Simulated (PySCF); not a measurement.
## 29Si chemical shifts

- NMR shieldings at PBE0/pcSseg-1/GIAO
- GFN2-xTB structure
- code: PySCF
- one computed conformer, equivalent nuclei averaged, isolated molecule, relativity neglected

Shieldings were converted by a linear fit to measured shifts: 29Si: δ = 279.94 − 0.822σ (rms 8.9 ppm, 72 shifts, 25.8 ppm with the 6 outliers that the fit left out vs TMS, solution or neat liquid). A few per cent of atoms miss by over 2 rms, more outside the fitted compound classes.

Question: Give the 29Si shifts of `N[SiH2]C=O`, `C[SiH2]c1ccc([SiH3])cc1F`, `N#C[C@@H]1S[C@@H]1CS[SiH3]`.

Answer: 
```json
{"compound": "N[SiH2]C=O", "environment": "silicon bonded to C, N, 2 H", "δ (ppm)": "-55.5"}
{"compound": "[CH3:1][SiH2:2][c:3]1[cH:4][cH:5][c:6]([SiH3:7])[cH:8][c:9]1[F:10]", "environment": "Si2: silicon bonded to 2 C, 2 H", "δ (ppm)": "-52.0"}
{"compound": "[CH3:1][SiH2:2][c:3]1[cH:4][cH:5][c:6]([SiH3:7])[cH:8][c:9]1[F:10]", "environment": "Si7: silicon bonded to C, 3 H", "δ (ppm)": "-63.1"}
{"compound": "N#C[C@@H]1S[C@@H]1CS[SiH3]", "environment": "silicon bonded to S, 3 H", "δ (ppm)": "-48.6"}
```

Question: Order these by 29Si shift, lowest first.
A. C[SiH2]c1ccc(Cl)cn1
B. O=CN[SiH3]
C. C=C(C)C[Si](P)(P)Cl
D. CC#CC[Si@@H](Cl)CC#N
E. CSS/C=C\[SiH2]C#N

Answer: E (-77.1 ppm, silicon bonded to 2 C, 2 H), B (-62.7 ppm, silicon bonded to N, 3 H), A (-46.8 ppm, silicon bonded to 2 C, 2 H), D (-3.2 ppm, silicon bonded to 2 C, Cl, H), C (35.6 ppm, silicon bonded to C, Cl, 2 P).

Cost: 8 timed runs behind this (PBE0/pcSseg-1 NMR shielding; inputs of 9 to 21 atoms) took 7 s to 2.1 min of wall time each (median 69 s), on one thread of various AMD EPYC, Arm Neoverse and Intel Xeon processors (where recorded). Some hosts were shared, so the times are rough.
